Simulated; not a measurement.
Values are calculated unless marked as measured or tabulated.
All-electron atom: the lanthanum ion La8+ in [Kr] 4d10 5s2 5p1. Code: a radial shooting solver on a logarithmic mesh with Libxc functionals. Model: Dirac Kohn-Sham, HCTH/407, spin-unpolarised, spherical densities, point nucleus; open shells fill j = l - 1/2 first.

Radial electron density D(r) = 4 pi r^2 rho(r):

r (bohr)  D(r) (e/bohr)
0.001523          5.292
0.002015          8.324
0.002645          12.70
0.003472          18.96
0.004557          27.48
0.005981          38.32
0.007914          51.24
0.01039           63.66
0.01363           72.97
0.0179            76.14
0.02349           72.62
0.03083           67.22
0.0408            69.12
0.05355           82.48
0.07029           96.39
0.09226           93.28
0.1211            76.56
0.1602            73.32
0.2103            83.73
0.2761            70.86
0.3624            38.88
0.4756            29.79
0.6293            34.26
0.826             23.67
1.084             10.36
1.423             4.495
1.868             1.617
2.472            0.2584
3.244           0.01345
4.258         0.0001578

D(r) has 4 maxima, at r = 0.0176, 0.0774, 0.219, 0.609 bohr, and minima at 0.0342, 0.144, 0.450 bohr, inside which lie 2.03, 11.22, 29.03 electrons.

Cost: the calculation behind this took 0.14 s of wall time on one thread (processor not recorded).
